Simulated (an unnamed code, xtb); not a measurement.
One start, two levels: B2F4, start arrangement: three ligands on one centre, atom B1.

```xyz
6

B     -0.1241    -0.4362    -0.1629
B      0.3951     0.6643     0.9955
F     -0.3430     0.2226    -1.3900
F     -1.3278    -1.0418     0.2526
F      0.8515    -1.4372    -0.3485
F      0.5482     2.0284     0.6533
```
Charge 0, spin multiplicity 1.

With GFN2-xTB as run in xtb 6.7.1 the first stationary point (minimum) lies 3.33 eV below the start; the atoms rearrange to a network that is three-dimensional, 5 bonds (2 B with 3 neighbours, 4 F with 1 neighbour), SMILES FB(F)B(F)F; point group D2d.

### Question
What does PBE-D3(BJ)/def2-TZVP, restricted as run in the unnamed code give from the same start?

### Answer
A different structure: the first stationary point (minimum) lies 1.61 eV below the start; the network of the start is kept, and the end is three-dimensional, 5 bonds (1 B with 2 neighbours, 1 B with 4 neighbours, 4 F with 1 neighbour); point group C3v.
Bond lengths (Å): B1–B2 1.894, B1–F3 1.376, B1–F4 1.376, B1–F5 1.376, B2–F6 1.257; angles (°): B2–B1–F3 102.7, B2–B1–F4 102.7, B2–B1–F5 102.7, F3–B1–F4 115.3, F3–B1–F5 115.3, F4–B1–F5 115.3, B1–B2–F6 180.0. PBE-D3(BJ): Another start of this set ends 1.99 eV lower at this level (FB(F)B(F)F; D2d). Bonds are judged by distance (1.2 times the sum of covalent radii, 1.32 for bridging hydrogen, 1.5 where pieces are held stiffly; atoms across a flat four-ring of two O, N, S or halogen bridges, and doubly bridged s-block atoms, are not joined).
